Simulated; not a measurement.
Reactions of CH₇BO₂Si (`C[SiH2]B(O)O`).

Isolated molecules relaxed with PBE0-D4/def2-TZVP; ΔE leaves out vibrations. CCSD(T)/CBS adds triple-zeta CCSD(T) − MP2 to the extrapolated MP2 energy (def2 sets, frozen cores). This one scheme is used for every species. Functionals use def2-TZVPP. For Ge, Se outer-core shells are correlated without core-valence functions, which leaves a few kJ/mol of doubt a bond. Scalar relativity is left out up to krypton. Each species was taken in one conformer, which may not be the lowest.

```csv
reaction,CCSD(T)/CBS(def2) (kcal/mol)
`C[SiH2]B(O)O` + `CC[O][Al]([F])[F]` → `CCOB(O)O` + `C[SiH2][Al]([F])[F]`,-9.1
`C[SiH2]B(O)O` + `N[SiH2][SiH](N)Cl` → `C[SiH2]BO` + `N[Si@H](Cl)[Si@@H](N)O`,?
`C[SiH2]B(O)O` + `C[NH][AlH2]` → `C[SiH2][N](C)[AlH2]` + `OBO`,-21.3
`C[SiH2]B(O)O` + `C=CS` → `C=CS[SiH2]C` + `OBO`,-22.8
`C[SiH2]B(O)O` + `C[SeH]` → `C[Se]B(O)O` + `C[SiH3]`,-21.1
`C[SiH2]B(O)O` + `N=CF` → `C[SiH2]/N=C/F` + `OBO`,-21.2
`C[SiH2]B(O)O` + `[SH][GeH2][Cl]` → `OB(O)Cl` + `C[SiH2][GeH2][SH]`,?
```

**Question.** Fill in the missing values. (An estimate is asked.)

**Answer.** Computed: `C[SiH2]B(O)O` + `N[SiH2][SiH](N)Cl` → `C[SiH2]BO` + `N[Si@H](Cl)[Si@@H](N)O`: +5.0 kcal/mol; `C[SiH2]B(O)O` + `[SH][GeH2][Cl]` → `OB(O)Cl` + `C[SiH2][GeH2][SH]`: -14.5 kcal/mol.

Largest T1 diagnostic: 0.013, for `N=CF`.

Wall times of runs on species here (5 to 15 atoms): PBE0-D4/def2-TZVPP single point (20 runs), 0.7 to 14 s each on 2 to 4 threads, plus one NVIDIA H100 GPU for 2 of the runs; PBE0-D4/def2-TZVP vibrational analysis (12 runs), 18 s to 4 min each on 2 to 4 threads. They ran on various AMD EPYC, Arm Neoverse and Intel Xeon processors (where recorded). Some hosts and some GPUs were shared, so the times are rough. The program was a development build.
